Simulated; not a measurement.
Q: All-electron atom: the americium ion Am4+ in [Rn] 5f4 7s1 (not the ground configuration). Method: scalar-relativistic Kohn-Sham, RPBE, spin-polarised, spherical densities, finite nucleus; open shells are filled with parallel spins first (spin-orbit coupling, left out, can overturn this in heavy ions); Fermi nuclear charge, rms radius 5.9048 fm; computed with a radial shooting solver on a logarithmic mesh with Libxc functionals. Some entries of the table are withheld. Estimate them.

orbital,occ.,eigenvalue (Ry),r(max) (bohr),<1/r> (bohr^-1)
1s up,1,-9220.842,0.007663,130.0
1s down,1,-9220.841,0.007663,130.0
2s up,1,-1748.875,0.04595,30.67
2s down,1,-1748.874,0.04595,30.67
2p up,3,-1437.810,0.03962,25.17
2p down,3,-1437.809,0.03962,25.17
3s up,1,-449.1194,0.1303,11.27
3s down,1,-449.0805,0.1303,11.28
3p up,3,-363.3905,0.1339,9.738
3p down,3,-363.3497,0.1339,9.738
3d up,5,-292.4208,0.1096,8.999
3d down,5,-292.3890,0.1096,9.000
4s up,1,-119.4650,0.2896,4.933
4s down,1,-119.4400,0.2897,4.932
4p up,3,-91.47576,0.3110,4.305
4p down,3,-91.45512,0.3110,4.305
4d up,5,-64.50168,0.3137,3.889
4d down,5,-64.47868,0.3138,3.889
4f up,7,-36.39153,0.2708,3.549
4f down,7,-36.35430,0.2708,3.549
5s up,1,-29.89641,0.5969,2.249
5s down,1,-29.77279,0.5963,2.255
5p up,3,-21.09613,0.6644,1.934
5p down,3,-20.93364,0.6632,1.941
5d up,5,-12.11380,0.7452,1.622
5d down,5,-11.91524,0.7431,1.628
6s up,1,-7.27203,1.240,0.9980
6s down,1,-7.08206,1.244,0.9902
6p up,3,-4.96780,(1),0.8156
6p down,3,-4.81853,(2),0.8074
5f up,4,-3.85033,0.9247,1.140
5f down,0,-3.64273,0.9221,1.135
7s up,1,(3),2.666,0.4535
7s down,0,(4),2.713,0.4501

A: 
(1) 6p up r(max) (bohr): 1.459
(2) 6p down r(max) (bohr): 1.468
(3) 7s up eigenvalue (Ry): -2.53386
(4) 7s down eigenvalue (Ry): -2.44345

The calculation behind this took 0.43 s of wall time on one thread (processor not recorded).
